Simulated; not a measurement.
## Abstraction of F: Ge(CH3)F3 + C2HF2Ge → Ge(CH3)F2 + C2HF3Ge

Species: Ge(CH3)F3, singlet; C2HF2Ge `C#[C][Ge]([F])[F]`, doublet; Ge(CH3)F2, doublet; C2HF3Ge `C#[C][Ge]([F])([F])[F]`, singlet. A radical takes F: the energy is the difference in strength between two Ge–F bonds in different surroundings.

Shapes, held fixed at every level: PBE0-D4/def2-TZVP. Programs: an electronic-structure code. The zero-point and thermal change to 298 K, harmonic and unscaled (PBE0-D4/def2-TZVP), is -0.7 kJ/mol.

```tsv
level	kind	ΔH(298 K) (kJ/mol)	less CCSD(T)/def2-TZVPP	core time (sum over the molecules)
MP2/def2-SVP	perturbation theory	+5.6	+0.7	–
PBE0-D4/def2-TZVPP	global hybrid	+6.1	+1.2	39 s
r2SCAN0-D4/def2-TZVPP	global hybrid	+6.4	+1.5	62 s
wB97M-V/def2-TZVPP	range-separated hybrid	+5.1	+0.2	2 min
wB97X-V/def2-TZVPP	range-separated hybrid	+5.2	+0.3	94 s
B2PLYP/def2-TZVPP	double hybrid	+4.9	0.0	63 s
CCSD(T)/def2-TZVPP	coupled cluster or CI	+4.9	0.0	27 min
```

The highest level, CCSD(T)/def2-TZVPP, gives ΔH(298 K) = +4.9 kJ/mol; the levels span +4.9 to +6.4. The column of differences is taken from that level and isn't an error. No measured value is set beside it here. Open shells run unrestricted. Relativity is left out for Ge. Outer-core shells of Ge are correlated, in sets that cover them unevenly. Core time is wall time times threads, on shared x86 and Arm servers, and rough.

Timing: 32 timed runs behind this (inputs of 6 to 8 atoms) took 0.95 s to 3.3 min of wall time each (median 8.3 s), on 2 to 4 threads of various AMD EPYC and Arm Neoverse processors (where recorded), plus one NVIDIA H100 GPU for one of the runs. Some hosts and some GPUs were shared, and the program was a development build.
